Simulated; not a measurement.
Reactions of `C[B](Br)[SnH3]`.

Calculated with an electronic-structure code (gas phase, PBE0-D4/def2-TZVP geometries, no zero-point term in ΔE). CCSD(T)/CBS adds triple-zeta CCSD(T) − MP2 to the extrapolated MP2 energy (def2 sets, frozen cores). This one scheme is used for every species. DFT in def2-TZVPP. No spin–orbit coupling; open shells (•) take unrestricted orbitals. Elements past krypton have def2 core potentials. For Br, Sn outer-core shells are correlated without core-valence functions, which leaves a few kJ/mol of doubt a bond. Scalar relativity is left out up to krypton. Each species was taken in one conformer, which may not be the lowest.

```json
{"reaction": "`C[B](Br)[SnH3]` + HCl → `CB(Cl)Br` + `[SnH4]`", "CCSD/CBS(def2) (kJ/mol)": "-88", "CCSD(T)/def2-SVP (kJ/mol)": "-111", "B2PLYP (kJ/mol)": "-100", "ωB97M-V (kJ/mol)": "-101", "CCSD(T)/CBS(def2) (kJ/mol)": "-87"}
{"reaction": "`C[B](Br)[SnH3]` + NH₃ → `CB(N)Br` + `[SnH4]`", "CCSD/CBS(def2) (kJ/mol)": "-133", "CCSD(T)/def2-SVP (kJ/mol)": "-161", "B2PLYP (kJ/mol)": "-145", "ωB97M-V (kJ/mol)": "-147", "CCSD(T)/CBS(def2) (kJ/mol)": "-131"}
{"reaction": "`C[B](Br)[SnH3]` + H₂S → `CB(S)Br` + `[SnH4]`", "CCSD/CBS(def2) (kJ/mol)": "-80", "CCSD(T)/def2-SVP (kJ/mol)": "-100", "B2PLYP (kJ/mol)": "-91", "ωB97M-V (kJ/mol)": "-92", "CCSD(T)/CBS(def2) (kJ/mol)": "-81"}
{"reaction": "`C[B](Br)[SnH3]` → `C[B]Br`• + `[SnH3]`•", "CCSD/CBS(def2) (kJ/mol)": "312", "CCSD(T)/def2-SVP (kJ/mol)": "289", "B2PLYP (kJ/mol)": "291", "ωB97M-V (kJ/mol)": "309", "CCSD(T)/CBS(def2) (kJ/mol)": "321"}
```

Largest T1 diagnostic: 0.015, for `[SnH3]`•.

Wall-clock times of runs on species here (2 to 10 atoms): PBE0-D4/def2-TZVPP single point (10 runs), 0.2 to 5.5 s each on 2 to 4 threads; PBE0-D4/def2-TZVP vibrational analysis (10 runs), 1.5 s to 3.1 min each on 2 to 4 threads, plus one NVIDIA H100 GPU for one of the runs. They ran on various AMD EPYC and Arm Neoverse processors (where recorded). Some hosts and some GPUs were shared, and the program was a development build.
